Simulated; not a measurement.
All-electron atom: Po in [Hg] 6p3 5f1 (not the ground configuration). Method: scalar-relativistic Kohn-Sham, SCAN, spin-polarised, spherical densities, finite nucleus; open shells are filled with parallel spins first (spin-orbit coupling, left out, can overturn this in heavy ions); meta-GGA in the generalised Kohn-Sham scheme; Fermi nuclear charge, rms radius 5.5628 fm; computed with a radial shooting solver on a logarithmic mesh with Libxc functionals.

Local quantities along the radius. ELF = 1/(1 + alpha^2) is the electron localisation function; alpha = (tau - tau_W)/tau_unif compares the Pauli kinetic energy density with that of the uniform gas (summed over spins); s = |grad rho|/(2 (3 pi^2)^(1/3) rho^(4/3)) is the reduced gradient. tau is taken from the large components.

| r (bohr) | ELF | alpha | s |
|---|---|---|---|
| 0.001236 | 0.999 | 0.02388 | 0.8267 |
| 0.001771 | 0.999 | 0.02825 | 0.7183 |
| 0.002538 | 0.999 | 0.03591 | 0.6514 |
| 0.003668 | 0.997 | 0.05070 | 0.6200 |
| 0.005257 | 0.993 | 0.08097 | 0.6232 |
| 0.007595 | 0.976 | 0.1554 | 0.6604 |
| 0.01089 | 0.888 | 0.3558 | 0.7183 |
| 0.0156 | 0.564 | 0.8799 | 0.7163 |
| 0.02255 | 0.334 | 1.413 | 0.4824 |
| 0.03232 | 0.547 | 0.9098 | 0.2816 |
| 0.04632 | 0.743 | 0.5879 | 0.3650 |
| 0.06692 | 0.513 | 0.9745 | 0.4773 |
| 0.09592 | 0.392 | 1.246 | 0.2481 |
| 0.1375 | 0.706 | 0.6456 | 0.2948 |
| 0.1986 | 0.410 | 1.201 | 0.4788 |
| 0.2847 | 0.486 | 1.029 | 0.1512 |
| 0.4114 | 0.698 | 0.6574 | 0.3979 |
| 0.5897 | 0.329 | 1.429 | 0.5375 |
| 0.8452 | 0.608 | 0.8024 | 0.3664 |
| 1.221 | 0.545 | 0.9140 | 0.6499 |
| 1.75 | 0.394 | 1.239 | 0.7562 |
| 2.509 | 0.698 | 0.6570 | 0.9505 |
| 3.625 | 0.627 | 0.7715 | 2.006 |
| 5.195 | 0.037 | 5.079 | 5.705 |
| 7.447 | 0.000 | 57.61 | 0.3356 |
| 10.76 | 0.006 | 13.24 | 0.5873 |
| 15.42 | 0.023 | 6.569 | 0.5814 |
| 22.28 | 0.020 | 7.004 | 2.054 |
| 31.94 | 0.001 | 29.15 | 9.532 |

On this mesh the ELF has minima near r = 0.023, 0.080, 0.24, 0.59, 1.8 bohr, which separate the shells, and maxima near 0.046 (0.74), 0.14 (0.71), 0.41 (0.70), 1.0 (0.67), 3.0 (0.73).

Self-consistent cycle (total energy in hartree, residual of the potential): 1: -22182.79883, 8e+00; 2: -22187.03998, 4e+00; 3: -22188.30016, 1e+00; 4: -22188.59205, 9e-02; 5: -22188.60496, 3e-02; 6: -22188.61309, 7e-03; 7: -22188.61326, 5e-03; 8: -22188.61317, 3e-03; 9: -22188.61329, 2e-03; 10: -22188.61332, 1e-03; 11: -22188.61327, 5e-04; 12: -22188.61319, 3e-04; 13: -22188.61323, 2e-04; 14: -22188.61321, 1e-04; 15: -22188.61323, 4e-05; 16: -22188.61323, 2e-05; 17: -22188.61323, 6e-06.

Timing: the calculation behind this took 0.5 s of wall time on one thread of Arm Neoverse N1. The host was shared with other jobs, which can slow a run.
